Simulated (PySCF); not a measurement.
Parent: `[O:1]=[PH:2]1[CH:3]=[CH:4][CH:5]=[CH:6]1`, C4H5OP.

Level of theory: PySCF 2.14.0, PBE0/cc-pVDZ geometry optimisation, gas phase. One conformer each, not checked by frequencies here.

```json
{"coordinate of the parent": "O1=P2", "value": "1.508 Å"}
{"coordinate of the parent": "P2–C3", "value": "1.821 Å"}
{"coordinate of the parent": "C3=C4", "value": "1.344 Å"}
{"coordinate of the parent": "C4–C5", "value": "1.479 Å"}
{"coordinate of the parent": "C5=C6", "value": "1.344 Å"}
{"coordinate of the parent": "P2–C6", "value": "1.822 Å"}
{"coordinate of the parent": "O1–P2–C3", "value": "121.5°"}
{"coordinate of the parent": "O1–P2–C6", "value": "121.7°"}
{"coordinate of the parent": "C3–P2–C6", "value": "92.1°"}
{"coordinate of the parent": "P2–C3–C4", "value": "108.8°"}
{"coordinate of the parent": "C3–C4–C5", "value": "115.2°"}
{"coordinate of the parent": "C4–C5–C6", "value": "115.2°"}
{"coordinate of the parent": "P2–C6–C5", "value": "108.7°"}
```

Question: How does the shared frame change in `[O:1]=[P@@H:2]1[CH:3]=[CH:4][CH:5]=[C:6]1[OH:7]` with C5–C6–O7–H -165°, C4H5O2P? Atoms pair as O1 = O1, P2 = P2, C3 = C3, C4 = C4, C5 = C5, C6 = C6 (parent first).

Answer: 
```
  parent  relative  value in the relative  change
   O1=P2     O1=P2                1.512 Å  +0.004
   P2–C3     P2–C3                1.802 Å  -0.019
   C3=C4     C3=C4                1.351 Å  +0.007
   C4–C5     C4–C5                1.470 Å  -0.009
   C5=C6     C5=C6                1.348 Å  +0.004
   P2–C6     P2–C6                1.840 Å  +0.018
O1–P2–C3  O1–P2–C3                 126.8°    +5.3
O1–P2–C6  O1–P2–C6                 115.8°    -5.9
C3–P2–C6  C3–P2–C6                  92.2°    +0.1
P2–C3–C4  P2–C3–C4                 107.3°    -1.5
C3–C4–C5  C3–C4–C5                 118.1°    +2.9
C4–C5–C6  C4–C5–C6                 112.5°    -2.7
P2–C6–C5  P2–C6–C5                 109.5°    +0.8
```

Of the parent's bonds, P2–C3 and P2–C6 change most and about equally (-0.019 to +0.018 Å). Bonds of the relative outside the shared frame: C6–O7 1.338 Å. Point group Cs → C1.

Question: How does the shared frame change in `[O:1]=[P@H:2]1[CH:3]=[CH:4][C:5]([Cl:6])=[CH:7]1`, C4H4ClOP? Atoms pair as O1 = O1, P2 = P2, C3 = C3, C4 = C4, C5 = C5, C6 = C7 (parent first).

Answer: 
| parent | relative | value in the relative | change |
| --- | --- | --- | --- |
| O1=P2 | O1=P2 | 1.508 Å | 0.000 |
| P2–C3 | P2–C3 | 1.824 Å | +0.003 |
| C3=C4 | C3=C4 | 1.341 Å | -0.003 |
| C4–C5 | C4–C5 | 1.480 Å | +0.001 |
| C5=C6 | C5=C7 | 1.342 Å | -0.002 |
| P2–C6 | P2–C7 | 1.820 Å | -0.002 |
| O1–P2–C3 | O1–P2–C3 | 121.0° | -0.5 |
| O1–P2–C6 | O1–P2–C7 | 120.9° | -0.8 |
| C3–P2–C6 | C3–P2–C7 | 92.3° | +0.2 |
| P2–C3–C4 | P2–C3–C4 | 109.1° | +0.3 |
| C3–C4–C5 | C3–C4–C5 | 114.1° | -1.1 |
| C4–C5–C6 | C4–C5–C7 | 116.6° | +1.4 |
| P2–C6–C5 | P2–C7–C5 | 107.8° | -0.9 |

No shared bond changes by more than 0.004 Å. Bonds of the relative outside the shared frame: C5–Cl6 1.727 Å. Point group Cs → C1.

Question: How does the shared frame change in `[O:1]=[P@@H:2]1[CH:3]=[CH:4][CH:5]=[C:6]1[SiH3:7]`, C4H7OPSi? Atoms pair as O1 = O1, P2 = P2, C3 = C3, C4 = C4, C5 = C5, C6 = C6 (parent first).

Answer: 
```tsv
parent	relative	value in the relative	change
O1=P2	O1=P2	1.508 Å	0.000
P2–C3	P2–C3	1.821 Å	0.000
C3=C4	C3=C4	1.344 Å	0.000
C4–C5	C4–C5	1.478 Å	-0.001
C5=C6	C5=C6	1.352 Å	+0.008
P2–C6	P2–C6	1.828 Å	+0.006
O1–P2–C3	O1–P2–C3	121.8°	+0.3
O1–P2–C6	O1–P2–C6	120.6°	-1.1
C3–P2–C6	C3–P2–C6	93.1°	+1.0
P2–C3–C4	P2–C3–C4	108.3°	-0.5
C3–C4–C5	C3–C4–C5	115.0°	-0.2
C4–C5–C6	C4–C5–C6	116.5°	+1.3
P2–C6–C5	P2–C6–C5	106.9°	-1.8
```

Of the parent's bonds, C5–C6 changes most (+0.008 Å). Bonds of the relative outside the shared frame: C6–Si7 1.875 Å. Point group Cs → C1.

Cost: 4 timed runs behind this (PBE0/cc-pVDZ geometry optimisation; inputs of 11 to 14 atoms) needed 29 to 68 s of wall time each, on one thread of Arm Neoverse V1 or Intel Xeon 6975P-C. The hosts were shared, so the times are rough.
